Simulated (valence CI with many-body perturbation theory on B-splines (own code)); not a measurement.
**Forbidden lines of Fl8+**

Calculated by configuration interaction combined with many-body perturbation theory (CI+MBPT): six valence electrons over a frozen Dirac-Fock core [Rn] 5f14, radial functions for each j: 7 s, 7 p, 8 d, 6 f, 4 g, 1 h, with the one-electron correlation potential Σ1 (screened to all orders), the two-electron term Σ2, the three-electron term Σ3, Breit, model QED; selected single and double excitations, second order for the rest, scaled by the run's own slope (own B-spline code, finite nucleus).

No measured levels were compared; by estimate terms of the open shell hold to 2 to 4 % of their energy, and close levels can change places; different configurations can be misplaced against each other by 1,000 to 8,000 cm⁻¹. Among the levels kept, up to 820 cm⁻¹ of a level comes from second order outside the variational space, and about a tenth of that is noise between levels of different J, which matters for small intervals. Only levels of the ground parity were solved; by the run's estimate the other parity begins above the list, which can be wrong where configurations are misplaced. The start configuration was taken from a lighter ion of the sequence.

Lines 1 to 50 of 96 in falling wavelength, among levels below 12.833 eV, chosen from the decays that carry over 1 % of a level's rate. Wavelengths and rates use the calculated energies, so an error of 2000 cm⁻¹ moves a line at 5636 nm by 110 % and its rate by three times that or more. Electric multipoles are in the length gauge, E1 and E2 with the static RPA response of the core. S is in atomic units (e²a₀⁴ for E2 and M2, e²a₀⁶ for E3), for M1 in squared Bohr magnetons. Weak lines are less certain than strong ones. Lines between different terms over intervals too small for the method are left out, as are lines whose strength nearly cancels. Intervals below about 2000 cm⁻¹, as at the head of this list, are uncertain by tens of per cent. The highest levels of a list are the least certain.

Levels are named by their leading jj configuration (3d3/2^4 stands for four electrons in 3d with j = 3/2), which in mixed levels can hold well under half, so a name can repeat and another be missing. Letters in brackets count levels of one name in rising energy.

```tsv
λ vac (nm)	Upper	Lower	Type	A (s⁻¹)	S (a.u.)
5636	(6d3/2^3 6d5/2^3) J=6	(6d3/2^3 6d5/2^3) J=5	M1	3.40e-02	2.94e+00
1510	(6d3/2^4 6d5/2^2) J=2	(6d3/2^4 6d5/2^2) J=4	E2	5.40e-04	1.89e+00
1178	(6d3/2^3 6d5/2^3) J=5	(6d3/2^3 6d5/2^3) J=4 [a]	M1	5.40e+00	3.60e+00
967.1	(6d3/2^3 6d5/2^3) J=2 [b]	(6d3/2^3 6d5/2^3) J=3 [b]	M1	7.10e+00	1.19e+00
765.8	(6d3/2^3 6d5/2^3) J=2 [a]	(6d3/2^3 6d5/2^3) J=1 [a]	M1	1.16e+01	9.68e-01
749.6	(6d3/2^3 6d5/2^3) J=3 [b]	(6d3/2^3 6d5/2^3) J=4 [a]	M1	8.09e+00	8.85e-01
714.5	(6d3/2^3 6d5/2^3) J=4 [b]	(6d3/2^3 6d5/2^3) J=3 [b]	M1	7.25e+00	8.82e-01
703.9	(6d3/2^4 6d5/2^2) J=0	(6d3/2^4 6d5/2^2) J=2	E2	9.05e-02	1.40e+00
668.2	(6d3/2^3 6d5/2^3) J=3 [c]	(6d3/2^3 6d5/2^3) J=2 [a]	M1	1.12e+01	8.69e-01
589.4	(6d3/2^3 6d5/2^3) J=3 [b]	(6d3/2^3 6d5/2^3) J=3 [a]	M1	1.74e+01	9.26e-01
563.5	(6d3/2^3 6d5/2^3) J=1 [a]	(6d3/2^4 6d5/2^2) J=0	M1	7.93e+01	1.58e+00
530.6	(6d3/2^3 6d5/2^3) J=4 [b]	(6d3/2^3 6d5/2^3) J=5	M1	1.05e+01	5.23e-01
471.6	(6d3/2^3 6d5/2^3) J=0	(6d3/2^3 6d5/2^3) J=1 [a]	M1	7.42e+01	2.88e-01
432.6	(6d3/2^3 6d5/2^3) J=2 [b]	(6d3/2^3 6d5/2^3) J=1 [a]	M1	1.89e+01	2.84e-01
423.8	(6d3/2^3 6d5/2^3) J=1 [b]	(6d3/2^3 6d5/2^3) J=1 [a]	M1	5.21e+01	4.41e-01
417.4	(6d3/2^2 6d5/2^4) J=5	(6d3/2^3 6d5/2^3) J=4 [b]	M1	1.13e+02	3.35e+00
404.5	(6d3/2^2 6d5/2^4) J=3 [a]	(6d3/2^3 6d5/2^3) J=2 [b]	M1	5.26e+01	9.03e-01
373.7	(6d3/2^2 6d5/2^4) J=3 [b]	(6d3/2^3 6d5/2^3) J=4 [b]	M1	1.80e+02	2.45e+00
366.2	(6d3/2^3 6d5/2^3) J=2 [b]	(6d3/2^3 6d5/2^3) J=3 [a]	M1	1.18e+02	1.08e+00
365.8	(6d3/2^3 6d5/2^3) J=4 [b]	(6d3/2^3 6d5/2^3) J=4 [a]	M1	2.77e+01	4.52e-01
360.2	(6d3/2^3 6d5/2^3) J=3 [a]	(6d3/2^4 6d5/2^2) J=2	M1	2.57e+02	3.12e+00
328.8	(6d3/2^2 6d5/2^4) J=3 [b]	(6d3/2^3 6d5/2^3) J=2 [b]	M1	4.17e+01	3.85e-01
320.2	(6d3/2^4 6d5/2 7s) J=3	(6d3/2^3 6d5/2^3) J=3 [b]	M1	4.47e+01	3.81e-01
319.9	(6d3/2^2 6d5/2^4) J=4 [b]	(6d3/2^3 6d5/2^3) J=3 [c]	M1	5.80e+01	6.34e-01
313.0	(6d3/2^3 6d5/2^3) J=1 [a]	(6d3/2^4 6d5/2^2) J=2	M1	1.12e+03	3.83e+00
306.8	(6d3/2^2 6d5/2^4) J=1	(6d3/2^3 6d5/2^3) J=1 [b]	M1	3.05e+02	9.79e-01
302.3	(6d3/2^2 6d5/2^4) J=1	(6d3/2^3 6d5/2^3) J=2 [b]	M1	2.27e+02	6.99e-01
297.0	(6d3/2^2 6d5/2^4) J=4 [a]	(6d3/2^3 6d5/2^3) J=3 [b]	M1	7.82e+01	6.83e-01
290.8	(6d3/2^3 6d5/2^3) J=3 [a]	(6d3/2^4 6d5/2^2) J=4	M1	8.48e+02	5.41e+00
287.5	(6d3/2^2 6d5/2^4) J=3 [a]	(6d3/2^3 6d5/2^3) J=2 [a]	M1	2.35e+02	1.45e+00
285.8	(6d3/2^2 6d5/2^4) J=1	(6d3/2^3 6d5/2^3) J=0	M1	3.73e+02	9.69e-01
285.2	(6d3/2^2 6d5/2^4) J=3 [a]	(6d3/2^3 6d5/2^3) J=3 [b]	M1	1.01e+02	6.07e-01
264.1	(6d3/2^2 6d5/2^4) J=2 [b]	(6d3/2^3 6d5/2^3) J=1 [b]	M1	3.02e+01	1.03e-01
263.1	(6d3/2^3 6d5/2^3) J=4 [a]	(6d3/2^4 6d5/2^2) J=4	M1	1.20e+03	7.28e+00
260.8	(6d3/2^2 6d5/2^4) J=2 [b]	(6d3/2^3 6d5/2^3) J=2 [b]	M1	7.60e+01	2.50e-01
259.6	(6d3/2^2 6d5/2^4) J=4 [a]	(6d3/2^3 6d5/2^3) J=5	M1	3.58e+02	2.09e+00
255.7	(6d3/2^2 6d5/2^4) J=2 [a]	(6d3/2^3 6d5/2^3) J=1 [a]	M1	6.54e+02	2.03e+00
248.6	(6d3/2^2 6d5/2^4) J=0	(6d3/2^3 6d5/2^3) J=1 [a]	M1	3.29e+03	1.88e+00
247.1	(6d3/2^2 6d5/2^4) J=3 [b]	(6d3/2^3 6d5/2^3) J=2 [a]	M1	4.31e+02	1.69e+00
245.4	(6d3/2^2 6d5/2^4) J=3 [b]	(6d3/2^3 6d5/2^3) J=3 [b]	M1	5.98e+02	2.29e+00
243.7	(6d3/2^2 6d5/2^4) J=5	(6d3/2^3 6d5/2^3) J=6	M1	7.72e+02	4.56e+00
241.9	(6d3/2^3 6d5/2^3) J=1 [b]	(6d3/2^4 6d5/2^2) J=0	M1	5.00e+02	7.87e-01
233.6	(6d3/2^2 6d5/2^4) J=5	(6d3/2^3 6d5/2^3) J=5	M1	4.17e+02	2.17e+00
231.8	(6d3/2^2 6d5/2^4) J=1	(6d3/2^3 6d5/2^3) J=2 [a]	M1	2.15e+02	2.98e-01
231.0	(6d3/2^2 6d5/2^4) J=2 [a]	(6d3/2^3 6d5/2^3) J=3 [a]	M1	2.39e+03	5.46e+00
224.4	(6d3/2^4 6d5/2 7s) J=3	(6d3/2^3 6d5/2^3) J=4 [a]	M1	8.91e+01	2.61e-01
223.6	(6d3/2^3 6d5/2^3) J=3 [b]	(6d3/2^4 6d5/2^2) J=2	M1	9.49e+01	2.75e-01
222.2	(6d3/2^3 6d5/2^3) J=2 [a]	(6d3/2^4 6d5/2^2) J=2	M1	8.63e+02	1.75e+00
220.7	(6d3/2^4 6d5/2 7s) J=2	(6d3/2^3 6d5/2^3) J=2 [a]	M1	1.82e+02	3.64e-01
219.4	(6d3/2^4 6d5/2 7s) J=2	(6d3/2^3 6d5/2^3) J=3 [b]	M1	8.09e+01	1.58e-01
```

Cost: the calculation behind this took 38 min of wall time on one thread of Intel Xeon at 2.3 GHz. The host was shared with other jobs.
